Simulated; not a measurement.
Results at the PBE0-D4/def2-TZVP geometry: LUMO energy (B3LYP/def2-TZVPP) -1.68 eV; HOMO energy (ωB97M-V/def2-TZVPP) -10.45 eV; size of the dipole moment (ωB97M-V/def2-TZVPP) 1.09 D.

Each molecule was computed in one conformer, which needn't be the lowest.

**Question.** Which molecule gave them?
A. `[SiH3]C#CS[SiH3]`
B. `CB[NH][GaH2]`
C. `C[B](N)[GaH2]`
D. `O=C([SiH3])O[SiH3]`

**Answer.** B. The others give `O=C([SiH3])O[SiH3]`: -1.26, -10.41, 1.47; `[SiH3]C#CS[SiH3]`: -0.88, -9.07, 1.43; `C[B](N)[GaH2]`: -2.04, -8.96, 2.51.

B3LYP here is the variant with VWN-RPA as its local correlation; programs differ in this.

Wall times of runs on species here: PBE0-D4/def2-TZVP vibrational analysis (2 runs), 2.4 to 5.3 min each. They ran on 2 to 4 threads of Arm Neoverse V1 or Intel Xeon Platinum 8259CL. Shared hosts; development build.
